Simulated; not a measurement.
Sg+, 105 electrons, occupied as [Rn] 5f14 6d3 7s2 (the NIST ground configuration).

Method: Dirac Kohn-Sham, LDA (Slater exchange, Perdew-Wang correlation), spin-unpolarised, spherical densities, finite nucleus; open shells are shared between the two j in proportion to 2j + 1; Fermi nuclear charge, rms radius 5.97 fm (estimated from 0.836 A^(1/3) + 0.57 fm); computed with a radial shooting solver on a logarithmic mesh with Libxc functionals.

Energy parts (Ry):
part                        energy
total                  -81451.5379
kinetic                109811.2483
electron-nucleus      -219588.0024
Hartree                 29542.9203
exchange-correlation    -1217.7040

Orbitals (lengths in bohr, moments of r in powers of bohr; r(90%) holds 90 % of the orbital's charge):
| orbital | occ. | eigenvalue (Ry) | <r> | r(90%) | <r^4> | <1/r> |
|---|---|---|---|---|---|---|
| 1s1/2 | 2 | -12127.91 | 0.01089 | 0.0206 | 8.846e-08 | 162.4 |
| 2s1/2 | 2 | -2400.410 | 0.04473 | 0.0718 | 0.00001103 | 42.67 |
| 2p1/2 | 2 | -2332.692 | 0.03524 | 0.0611 | 5.931e-06 | 42.96 |
| 2p3/2 | 4 | -1747.483 | 0.04758 | 0.0775 | 0.00001510 | 26.91 |
| 3s1/2 | 2 | -632.9369 | 0.1177 | 0.175 | 0.0003939 | 15.17 |
| 3p1/2 | 2 | -600.4128 | 0.1093 | 0.167 | 0.0003222 | 15.16 |
| 3p3/2 | 4 | -460.7317 | 0.1313 | 0.197 | 0.0006326 | 10.88 |
| 3d3/2 | 4 | -409.4724 | 0.1122 | 0.175 | 0.0003854 | 10.78 |
| 3d5/2 | 6 | -383.9856 | 0.1184 | 0.183 | 0.0004607 | 10.07 |
| 4s1/2 | 2 | -174.9487 | 0.2530 | 0.363 | 0.007515 | 6.493 |
| 4p1/2 | 2 | -159.3766 | 0.2489 | 0.361 | 0.007336 | 6.404 |
| 4p3/2 | 4 | -120.4664 | 0.2900 | 0.418 | 0.01322 | 4.939 |
| 4d3/2 | 4 | -95.99030 | 0.2822 | 0.417 | 0.01281 | 4.773 |
| 4d5/2 | 6 | -89.35616 | 0.2935 | 0.432 | 0.01486 | 4.519 |
| 4f5/2 | 6 | -57.10028 | 0.2738 | 0.419 | 0.01286 | 4.297 |
| 4f7/2 | 8 | -55.19599 | 0.2792 | 0.426 | 0.01378 | 4.203 |
| 5s1/2 | 2 | -42.93778 | 0.5063 | 0.713 | 0.1148 | 2.984 |
| 5p1/2 | 2 | -36.21334 | 0.5176 | 0.735 | 0.1285 | 2.878 |
| 5p3/2 | 4 | -25.54234 | 0.6018 | 0.854 | 0.2346 | 2.307 |
| 5d3/2 | 4 | -15.71445 | 0.6468 | 0.936 | 0.3352 | 2.094 |
| 5d5/2 | 6 | -14.16492 | 0.6741 | 0.976 | 0.3962 | 1.988 |
| 6s1/2 | 2 | -7.30091 | 1.083 | 1.53 | 2.446 | 1.268 |
| 6p1/2 | 2 | -5.11676 | 1.180 | 1.69 | 3.591 | 1.149 |
| 6p3/2 | 4 | -3.25636 | 1.438 | 2.07 | 8.102 | 0.9037 |
| 5f5/2 | 6 | -2.98459 | 0.8526 | 1.32 | 1.377 | 1.542 |
| 5f7/2 | 8 | -2.71170 | 0.8767 | 1.36 | 1.567 | 1.498 |
| 7s1/2 | 2 | -1.06128 | 2.787 | 4.02 | 112.7 | 0.4548 |
| 6d3/2 | 1.2 | -0.96465 | 2.070 | 3.17 | 43.62 | 0.6210 |
| 6d5/2 | 1.8 | -0.84591 | 2.221 | 3.41 | 58.51 | 0.5759 |

The highest occupied level is 6d5/2 at -11.509 eV. Summed over all electrons, <r^2> = 72.29 bohr^2, which gives a Langevin (diamagnetic) susceptibility term of -57.3 x 10^-6 cm^3/mol.

Cost: the calculation behind this took 0.22 s of wall time on one thread (processor not recorded).
